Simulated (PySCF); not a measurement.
## Finite-field polarisability of Sb²⁺ (antimony, charge +2)

[Kr] 4d10 5s2 5p1, 2P determinant. All numbers are calculated (PySCF 2.14, scalar relativity by spin-free X2C-1e, in ANO-RCC-VTZP (7s6p4d2f1g, 68 functions)). Frozen: [Kr] 4d10. Energy changes in a uniform field (μhartree):

```json
{"axis": "x", "F (au)": "0.0035", "HF": "-100.603", "MP2": "-98.662", "CCSD": "-98.038", "CCSD(T)": "-97.992"}
{"axis": "x", "F (au)": "0.007", "HF": "-402.410", "MP2": "-394.649", "CCSD": "-392.157", "CCSD(T)": "-391.973"}
{"axis": "y", "F (au)": "0.0035", "HF": "-97.693", "MP2": "-96.656", "CCSD": "-96.471", "CCSD(T)": "-96.458"}
{"axis": "y", "F (au)": "0.007", "HF": "-390.841", "MP2": "-386.697", "CCSD": "-385.954", "CCSD(T)": "-385.899"}
```

By symmetry the remaining axis equals x.

(1) Derive α along x at CCSD(T) from the two fields.

(2) And the mean polarisability at each level?

The basis has no added diffuse functions, which lowers α.

## Answers

(1) With ΔE = −αF²/2 − γF⁴/24, α = −(16 ΔE(F) − ΔE(2F))/(6F²) = 16.00 bohr³.

(2) The components xx, yy, zz at CCSD(T) are 16.00, 15.75, 16.00, the third axis being equal by symmetry to one of the two computed. Means: HF 16.27, MP2 16.00, CCSD 15.92, CCSD(T) 15.91 bohr³.
